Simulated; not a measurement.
Vertical ionisation energy (eV) of eight silicon and germanium compounds: PBE beside PBE0, computed with an electronic-structure code for isolated molecules in the bases named; differences from unrounded values. The eight are the first of their class met in an unordered collection, after screening for sound electronic states; none was chosen by its value. Functionals give these values as differences of separate SCF runs (ΔSCF), EOM-CCSD as a root; each molecule has one DFT geometry for both levels.

```
molecule                                                 basis   PBE0    PBE  difference
---------------------------------------------------  ---------  -----  -----  ----------
CH2FNOSi, SMILES [SiH2](F)OC#N                       def2-SVPD  11.73  11.40       -0.34
Si(H)(F)(Cl)(OMe) (CH₄ClFOSi), SMILES Cl[SiH](F)OC   def2-SVPD  11.26      ?           ?
Si(Cl)2(Me)(NH2) (CH5Cl2NSi), SMILES C[Si](Cl)(Cl)N  def2-SVPD  10.21      ?           ?
C2H7FGe, SMILES C[CH2][GeH2][F]                      def2-SVPD  10.66  10.29       -0.36
GeHClBr₂, SMILES [Br][GeH]([Cl])[Br]                 def2-SVPD  10.75  10.24       -0.51
Si(H)2(Me)(NCO) (C2H5NOSi), SMILES C[SiH2]N=C=O      def2-SVPD  10.55  10.17       -0.38
C3H7NSi, SMILES C([SiH3])=C=CN                       def2-SVPD   7.95   7.84       -0.12
Cl2H4OSi2, SMILES O([SiH](Cl)Cl)[SiH3]               def2-SVPD  11.05      ?           ?
```

### Question
Fill in the missing entries. (Estimate from the structure and the level; the computed values follow.)

### Answer

- Si(Cl)2(Me)(NH2) (CH5Cl2NSi), SMILES C[Si](Cl)(Cl)N, PBE: 9.79
- Si(Cl)2(Me)(NH2) (CH5Cl2NSi), SMILES C[Si](Cl)(Cl)N, difference: -0.42
- Si(H)(F)(Cl)(OMe) (CH₄ClFOSi), SMILES Cl[SiH](F)OC, PBE: 10.74
- Si(H)(F)(Cl)(OMe) (CH₄ClFOSi), SMILES Cl[SiH](F)OC, difference: -0.52
- Cl2H4OSi2, SMILES O([SiH](Cl)Cl)[SiH3], PBE: 10.41
- Cl2H4OSi2, SMILES O([SiH](Cl)Cl)[SiH3], difference: -0.64

PBE lies below PBE0 in 8 and above it in 0 of the eight; the mean signed difference is -0.41 and the largest -0.64 eV.
